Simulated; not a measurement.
Reactions of CH7FGeSi, SMILES `F[SiH2][CH2][GeH3]`.

Computed with an electronic-structure code on PBE0-D4/def2-TZVP structures; ΔE is electronic, products minus reactants. CBS: MP2 limit from def2 TZ/QZ plus the TZ coupled-cluster correction, frozen cores. This one scheme is used for every species, atoms too. Double bonds are as drawn, so ΔE can hold a change between cis and trans. Open shells (•) are unrestricted, without spin–orbit coupling. Spin–orbit coupling would lower the free atoms: a little for C, F, Si; clearly for Ge. Elements past krypton have def2 core potentials. For Ge, Te outer-core shells are correlated without core-valence functions, so the limit isn't a true one: a few kJ/mol of doubt a bond, and 10 to 20 or more in all where bonds break to atoms. Scalar relativity is left out up to krypton. One conformer a species, not always the lowest.

**Question.** Order these by ΔE at CCSD(T)/CBS, lowest first. (Estimate.)
A. `F[SiH2][CH2][GeH3]` + CH₄ → `C[SiH2][CH2][GeH3]` + H–F
B. `F[SiH2][CH2][GeH3]` + `C=C(N)CF` → `N[SiH2][CH2][GeH3]` + `C=C(F)CF`
C. `F[SiH2][CH2][GeH3]` + H₂Te → `F[SiH2]C[TeH]` + GeH₄
D. `F[SiH2][CH2][GeH3]` → `C[SiH](F)[GeH3]`
E. `F[SiH2][CH2][GeH3]` → C• + F• + Ge• + 7 H• + Si•
F. `F[SiH2][CH2][GeH3]` + `OC/N=C\F` → `F/C=N/[SiH2]F` + `OC[CH2][GeH3]`
G. `F[SiH2][CH2][GeH3]` + `[SiH3]S` → `[SiH3]S[CH2][GeH3]` + `F[SiH3]`
H. `F[SiH2][CH2][GeH3]` + H₂O → `O[SiH2][CH2][GeH3]` + H–F

**Answer.** F (-54.7 kJ/mol), D (-15.8 kJ/mol), C (+24.1 kJ/mol), H (+47.3 kJ/mol), G (+70.3 kJ/mol), B (+126.8 kJ/mol), A (+141.6 kJ/mol), E (+3650.3 kJ/mol).

Largest T1 diagnostic: 0.013, for `F/C=N/[SiH2]F`.

Wall times of runs on species here (2 to 14 atoms): PBE0-D4/def2-TZVP relaxation (19 runs), 0.76 to 78 s each on 2 to 4 threads, plus one NVIDIA H100 GPU for one of the runs; PBE0-D4/def2-TZVP vibrational analysis (14 runs), 0.8 s to 4.9 min each on 2 to 4 threads. They ran on various AMD EPYC, Arm Neoverse and Intel Xeon processors (where recorded). Some hosts and some GPUs were shared with other jobs. The program was a development build.
